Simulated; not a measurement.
Basis-set extrapolation for C2H6AlClO, SMILES `[AlH2][O]CCCl` (PBE0-D4/def2-TZVP geometry, frozen core, the Gaussian-basis code of the program). Multiplicity 1, RHF reference.

|  | def2-TZVPP | def2-QZVPP |
| --- | --- | --- |
| HF | -855.629045 | -855.656696 |
| MP2 correlation | -0.849174 | -0.916024 |
| CCSD(T) correlation | -0.934085 | not run |

Energies in hartree. Use E(X) = E(∞) + A·exp(−7.88·√X) for Hartree–Fock and E(X) = E(∞) + B·X^(−2.97) for correlation, with X = 3 and 4, and add CCSD(T) minus MP2 of the smaller set to the MP2 limit.

**Question.** What is the CCSD(T) energy at the basis-set limit?

**Answer.** HF limit: -855.656696 + (-0.027651) × 0.13774 = -855.66050. MP2 limit: -0.916024 + (-0.066850) × 0.74074 = -0.96554. Higher-order term: -0.934085 − (-0.849174) = -0.08491. Total: -856.71095 hartree, 4.02 eV below CCSD(T)/def2-TZVPP.

Wall times of runs on this molecule (11 atoms): PBE0-D4/def2-TZVPP single point, 4.4 s; CCSD(T)/def2-TZVPP single point, 3.2 min. They ran on 4 threads of Arm Neoverse V1. The hosts were shared, and the program was a development build.
